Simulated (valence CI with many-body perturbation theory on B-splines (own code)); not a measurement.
# Energy levels of Md⁶⁸⁺

Method: valence CI with perturbative core correlation (CI+MBPT): five valence electrons over a frozen Dirac-Fock core [Ar] 3d10, radial functions for each j: 11 s, 11 p, 10 d, 8 f, 5 g, 2 h, with the one-electron correlation potential Σ1, the two-electron term Σ2, the three-electron term Σ3, Breit, model QED; selected CI, second order for the rest, scaled by the run's own slope (own B-spline code, finite nucleus).

No measured spectrum was set against this ion. As an estimate, large intervals hold to a few tenths of a per cent, small ones and those within an open d or f shell to about a per cent. Among the levels kept, up to 2100 cm⁻¹ of a level comes from second order outside the variational space, and about a tenth of that is noise between levels of different J, which matters for small intervals.

Levels 136 to 170 of 170, with energies above the lowest level, (4s^2 4p1/2^2 4p3/2) J=3/2. "Leading %" is the weight of the configuration and term that name the level; weights of strongly mixed levels are sums over their largest components and can fall short. In the jj column 3d3/2^4 stands for four electrons in 3d with j = 3/2. Lifetimes count E1, E2, E3, M1 and M2 decay at the calculated energies, and are blank where another channel may lead or the interval is too uncertain; long ones can be off by a factor of two.

| No. | Configuration | Term | J | E (× 10³ cm⁻¹) | Leading % | Lifetime | Second component | Leading jj |
| --- | --- | --- | --- | --- | --- | --- | --- | --- |
| 136 | 4s2 4p 4d 4f | 2D | 5/2 | 11680 | 21 | 159 fs | 18 % 4s2 4p 4d 4f 4D | 4s^2 4p1/2 4d3/2 4f7/2 (67 %) |
| 137 | 4s 4p2 4d2 | 4P | 1/2 | 11690 | 41 | 404 fs | 20 % 4s 4p2 4d2 2S | 4s 4p1/2^2 4d5/2^2 (96 %) |
| 138 | 4s2 4p 4d 4f | 4P | 3/2 | 11702 | 30 | 1.07 ps | 19 % 4s2 4p 4d 4f 4D | 4s^2 4p1/2 4d3/2 4f7/2 (97 %) |
| 139 | 4s 4p3 4d | 4G° | 7/2 | 11723 | 36 | 276 fs | 21 % 4s 4p3 4d 4F° | 4s 4p1/2 4p3/2^2 4d3/2 (98 %) |
| 140 | 4s 4p3 4d | 2G° | 9/2 | 11812 | 46 | 324 fs | 40 % 4s 4p3 4d 4G° | 4s 4p1/2 4p3/2^2 4d3/2 (98 %) |
| 141 | 4s 4p3 4d | 4F° | 3/2 | 11849 | 56 | 129 fs | 21 % 4s 4p3 4d 2D° | 4s 4p1/2 4p3/2^2 4d3/2 (96 %) |
| 142 | 4s2 4p 4d 4f | 2F | 7/2 | 11877 | 33 | 49.9 fs | 14 % 4s2 4p 4d 4f 4G | 4s^2 4p1/2 4d3/2 4f7/2 (92 %) |
| 143 | 4s2 4p 4d 4f | 2G | 9/2 | 11891 | 29 | 58.3 fs | 19 % 4s2 4p 4d 4f 4H | 4s^2 4p1/2 4d3/2 4f7/2 (90 %) |
| 144 | 4s 4p3 4d | 4D° | 5/2 | 11916 | 25 | 69.0 fs | 24 % 4s 4p3 4d 4P° | 4s 4p1/2 4p3/2^2 4d3/2 (96 %) |
| 145 | 4s 4p3 4d | 2F° | 7/2 | 11927 | 29 | 76.7 fs | 22 % 4s 4p3 4d 4D° | 4s 4p1/2 4p3/2^2 4d3/2 (93 %) |
| 146 | 4s2 4p 4d 4f | 2D | 5/2 | 11933 | 32 | 48.8 fs | 18 % 4s2 4p 4d 4f 4D | 4s^2 4p1/2 4d3/2 4f7/2 (93 %) |
| 147 | 4s 4p3 4d | 4D° | 1/2 | 11935 | 66 | 86.2 fs | 8 % 4s 4p3 4d 2S° | 4s 4p1/2 4p3/2^2 4d3/2 (93 %) |
| 148 | 4s 4p3 4d | 4P° | 3/2 | 11945 | 31 | 58.0 fs | 23 % 4s 4p3 4d 4S° | 4s 4p1/2 4p3/2^2 4d3/2 (96 %) |
| 149 | 4s 4p3 4d | 2D° | 3/2 | 11981 | 27 | 66.1 fs | 23 % 4s 4p3 4d 4D° | 4s 4p1/2 4p3/2^2 4d3/2 (97 %) |
| 150 | 4s 4p3 4d | 2F° | 5/2 | 11990 | 30 | 75.0 fs | 19 % 4s 4p3 4d 2D° | 4s 4p1/2 4p3/2^2 4d3/2 (98 %) |
| 151 | 4s 4p3 4d | 2G° | 7/2 | 12000 | 62 | 61.4 fs | 10 % 4s 4p3 4d 4D° | 4s 4p1/2 4p3/2^2 4d3/2 (97 %) |
| 152 | 4s 4p3 4d | 2F° | 5/2 | 12005 | 32 | 78.0 fs | 23 % 4s 4p3 4d 2D° | 4s 4p1/2 4p3/2^2 4d3/2 (97 %) |
| 153 | 4s 4p3 4d | 2P° | 1/2 | 12134 | 46 | 41.1 fs | 32 % 4s 4p3 4d 4D° | 4s 4p1/2 4p3/2^2 4d3/2 (97 %) |
| 154 | 4s 4p3 4d | 2P° | 3/2 | 12147 | 31 | 51.4 fs | 20 % 4s 4p3 4d 4D° | 4s 4p1/2 4p3/2^2 4d3/2 (92 %) |
| 155 | 4s 4p3 4d | 2F° | 5/2 | 12168 | 31 | 39.7 fs | 16 % 4s 4p3 4d 2D° | 4s 4p1/2 4p3/2^2 4d3/2 (91 %) |
| 156 | 4s 4p3 4d | 2P° | 1/2 | 12187 | 36 | 39.8 fs | 18 % 4s 4p3 4d 2S° | 4s 4p1/2 4p3/2^2 4d3/2 (93 %) |
| 157 | 4s 4p3 4d | 2D° | 3/2 | 12196 | 20 | 35.7 fs | 11 % 4s 4p3 4d 4D° | 4s 4p1/2 4p3/2^2 4d3/2 (80 %) |
| 158 | 4s2 4p 4d 4f | 4H | 9/2 | 12274 | 33 | 452 fs | 21 % 4s2 4p 4d 4f 2H | 4s^2 4p1/2 4d5/2 4f5/2 (98 %) |
| 159 | 4s2 4p 4d 4f | 4G | 7/2 | 12281 | 27 | 416 fs | 20 % 4s2 4p 4d 4f 2G | 4s^2 4p1/2 4d5/2 4f5/2 (97 %) |
| 160 | 4s2 4p 4d 4f | 4F | 5/2 | 12293 | 31 | 407 fs | 14 % 4s2 4p 4d 4f 4G | 4s^2 4p1/2 4d5/2 4f5/2 (97 %) |
| 161 | 4s2 4p 4d 4f | 4D | 3/2 | 12323 | 31 | 398 fs | 29 % 4s2 4p 4d 4f 4F | 4s^2 4p1/2 4d5/2 4f5/2 (97 %) |
| 162 | 4s2 4p 4d 4f | 4D | 1/2 | 12353 | 73 | 395 fs | 20 % 4s2 4p 4d 4f 2P | 4s^2 4p1/2 4d5/2 4f5/2 (98 %) |
| 163 | 4s2 4p 4d 4f | 2I | 11/2 | 12357 | 36 | 469 fs | 19 % 4s2 4p 4d 4f 4I | 4s^2 4p1/2 4d5/2 4f5/2 (92 %) |
| 164 | 4s2 4p 4d 4f | 2F | 7/2 | 12361 | 29 | 414 fs | 17 % 4s2 4p 4d 4f 2G | 4s^2 4p1/2 4d5/2 4f5/2 (96 %) |
| 165 | 4s2 4p 4d 4f | 2D | 5/2 | 12380 | 27 | 428 fs | 18 % 4s2 4p 4d 4f 2F | 4s^2 4p1/2 4d5/2 4f5/2 (96 %) |
| 166 | 4s2 4p 4d 4f | 4D | 3/2 | 12419 | 27 | 460 fs | 22 % 4s2 4p 4d 4f 2P | 4s^2 4p1/2 4d5/2 4f5/2 (97 %) |
| 167 | 4s2 4p 4d 4f | 2G | 9/2 | 12422 | 38 | 353 fs | 13 % 4s2 4p 4d 4f 4G | 4s^2 4p1/2 4d5/2 4f5/2 (88 %) |
| 168 | 4s 4p3 4d | 6D° | 9/2 | 12432 | 47 | 441 fs | 24 % 4s 4p3 4d 4G° | 4s 4p1/2 4p3/2^2 4d5/2 (98 %) |
| 169 | 4s2 4p 4d 4f | 4P | 1/2 | 12449 | 40 | 454 fs | 22 % 4s2 4p 4d 4f 2S | 4s^2 4p1/2 4d5/2 4f5/2 (98 %) |
| 170 | 4s 4p3 4d | 4D° | 7/2 | 12456 | 48 | 353 fs | 23 % 4s 4p3 4d 6D° | 4s 4p1/2 4p3/2^2 4d5/2 (97 %) |

Where two levels of one J and parity lie close, their mixing, g and order are uncertain.

A run of the calculation behind this took 4.9 min on one thread of Arm Neoverse V2. The host was shared with other jobs.
